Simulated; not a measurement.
Relaxation path of [InFCl3]− (start shape: seesaw, trans Cl/Cl). Method: PBE-D3(BJ)/def2-TZVPD with def2 ECPs, restricted.

```xyz
5

In    -0.2945    -0.3512     0.0000
Cl    -0.2945    -0.3512     2.4864
Cl    -0.2945    -0.3512    -2.4864
Cl     2.1919    -0.3512     0.0000
F     -1.3084     1.4049     0.0000
```
Charge -1, spin multiplicity 1.

Energy above the end point at the optimiser's evaluations (trial steps that it rejected included):

(evaluation, kcal/mol): (1, 27.70); (2, 17.81); (3, 10.75); (4, 6.02); (5, 2.38); (6, 0.32); (7, 0.01); (8, 0.00); (9, 0.00)

Distances along the way (Å):

```csv
evaluation,In1–Cl4,In1–Cl2,In1–Cl3
1,2.49,2.49,2.49
2,2.42,2.46,2.46
4,2.41,2.41,2.41
5,2.40,2.40,2.40
7,2.40,2.40,2.40
9,2.40,2.40,2.40
```

Outcome: the intended bonds are there, in a shape that is tetrahedral; minimum (C3v).
